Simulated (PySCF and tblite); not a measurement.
Electronic barriers of bond rotations, on GFN2-xTB stationary points: by GFN2-xTB itself (tblite) and by BHandHLYP/pcSseg-1 + D3(BJ) single points (PySCF). Paths on which the two differ by 5 kcal/mol or more were left out, since the structures then suit only one of them.

```tsv
molecule	motion	GFN2-xTB (kcal/mol)	DFT (kcal/mol)
[CH3:1][CH:2]([CH3:3])[C@@H:4]([CH3:5])[OH:6]	rotation about the C2–C4 bond (torsion C1–C2–C4–C5 from 179° to 291°, rising)	2.8	4.3
[CH2:1]=[CH:2][CH:3]=[CH2:4]	rotation about the C2–C3 bond (torsion C1–C2–C3–C4 from 180° to 344°, rising)	5.4	6.6
[CH3:1][Se:2]/[CH:3]=[C:4](\[F:5])[C:6]#[N:7]	rotation about the C3–Se2 bond (torsion C4–C3–Se2–C1 from 180° to 360°, rising)	6.9	3.1
[O:1]=[CH:2]/[CH:3]=[C:4](/[OH:5])[C:6]([F:7])([F:8])[F:9]	rotation about the C4–O5 bond (torsion C3–C4–O5–H from 0° to 180°, rising)	7.4	?
[CH3:1][CH2:2][CH2:3][Se:4][Se:5][CH2:6][C:7]#[N:8]	rotation about the Se4–Se5 bond (torsion C3–Se4–Se5–C6 from -90° to 90°, rising)	7.9	10.7
[NH2:1]/[CH:2]=[CH:3]/[CH:4]=[O:5]	rotation about the C3–C4 bond (torsion C2–C3–C4–O5 from 0° to 179°, rising)	11.4	13.9
[O:1]=[CH:2]/[C:3]([Cl:4])=[CH:5]\[OH:6]	rotation about the C2–C3 bond (torsion O1–C2–C3–Cl4 from -180° to 0°, rising)	15.8	20.3
```

Q: Fit a straight line to the complete rows and predict the DFT barrier of O=C/C=C(/O)C(F)(F)F.

A: DFT = -1.17 + 1.313·GFN2 (6 points, rms 2.2 kcal/mol, correlation 0.929). At 7.4 this gives 8.5 kcal/mol; the calculation itself gave 5.3 kcal/mol, so the fit is off by 3.2. One far point carries much of this line.

For scale, the study of O=C/C=C(/O)C(F)(F)F took 59 s on 1 thread of AMD EPYC 7B13, on a host shared with other jobs (rough), peak memory 0.77 GiB, launched as `OMP_NUM_THREADS=1 python ens_run.py task.json out`.
